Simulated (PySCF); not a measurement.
## Dipole moment and polarisability of `C=CC(=C)[Si@@H](N)P`

C4H10NPSi.
Cartesian coordinates in Å at the GFN2-xTB level; atoms count from 1:
```
atom  x, y, z in Å
C1    -2.4788    0.2964    0.5930
C2    -1.7681   -0.8159    0.4602
C3    -0.4058   -0.8944   -0.0371
C4     0.1543   -2.0871   -0.2443
Si5    0.5729    0.6872   -0.3930
N6     0.7680    1.4984    1.1188
P7     2.5935    0.1191   -1.2025
H8    -2.0838    1.2609    0.3244
H9    -3.4903    0.2807    0.9621
H10   -2.2189   -1.7649    0.7288
H11    1.1603   -2.1776   -0.6254
H12   -0.3673   -3.0137   -0.0534
H13   -0.0732    1.4745   -1.4660
H14    1.4410    2.2424    1.2092
H15   -0.0349    1.6739    1.7015
H16    3.1411   -0.1776    0.0299
H17    3.0830    1.4097   -1.1676
```

Level: CAM-B3LYP/def2-SVPD (PySCF), static field, nuclei fixed, core orbitals frozen in the response. The polarisability tensor in these axes (au):

```
x   127.02  -9.97 -15.70
y    -9.97 114.70   5.40
z   -15.70   5.40  88.19
```

**Question.** Diagonalise the tensor; give its mean and Δα, where Δα² is half the sum of the squared differences of the eigenvalues.

**Answer.** Principal values 82.53, 109.41 and 137.97 au; mean 109.97 au = 16.30 Å³ = 18.13 × 10⁻⁴⁰ C²·m²/J; Δα = 48.02 au (44 % of the mean).

**Question.** What is the dipole moment, and where does it point?

**Answer.** (-0.77, 0.88, 1.19) D, 1.67 D in size, pointing from the negative to the positive side. Measured along this direction, the outermost atoms are H11 at the negative end and H9 at the positive end.

**Question.** Sum over states: ᾱ = Σ f/ω², ω in Eh. What share falls to these 8 lowest TDDFT singlets (eV, f)? 5.84, 0.3408; 5.94, 0.0740; 6.14, 0.0153; 6.43, 0.0479; 6.60, 0.0046; 6.74, 0.0493; 6.88, 0.0376; 6.94, 0.0011.

**Answer.** They add up to 11.58 au, 10.5 % of the 109.97 au; the largest single term is 7.39 au, from the state at 5.84 eV. Terms in order: 7.39, 1.55, 0.30, 0.86, 0.08, 0.80, 0.59, 0.02 au. Higher excitations give the rest. The strengths listed sum to 0.570.

**Question.** Refractivity n − 1 of an ideal gas of it at 350 K and 1 atm, from the electronic α?

**Answer.** N = p/kT = 2.0968 × 10¹⁹ cm⁻³, so n − 1 = 2π × N × 16.30 × 10⁻²⁴ cm³ = 2147 × 10⁻⁶ at long wavelengths, for an ideal gas.

**Question.** Rayleigh depolarisation ratio (linearly polarised light, static tensor)?

**Answer.** ρ = 3Δα²/(45ᾱ² + 4Δα²) = 6916.7/(544204 + 9222.3) = 0.0125.

**Question.** Find the Langevin capture rate constant for H3O+ (19.018 u) meeting this molecule (131.032 u), k = 2.342 × 10⁻⁹ cm³/s × √(α in Å³ / reduced mass in u).

**Answer.** The reduced mass is 16.61 u, so k = 2.32 × 10⁻⁹ cm³/s. The formula leaves out the permanent dipole, which adds to the capture rate.

**Question.** Directions of the eigenvectors, and the extent of the frame along each?

**Answer.** Largest value along (0.84, -0.43, -0.31), where the nuclei span 6.09 Å; middle along (0.43, 0.90, -0.09), 5.56 Å; least along (0.32, -0.06, 0.95), 3.00 Å. The response follows the extents in order.

Isolated species at its GFN2-xTB geometry (one conformer only).

Timing: the TDDFT CAM-B3LYP/def2-SVPD run behind this (17 atoms in its input) needed 99 s of wall time on one thread of Arm Neoverse N1, with a peak memory of 0.98 GiB. The host was shared with other jobs, which can slow a run.
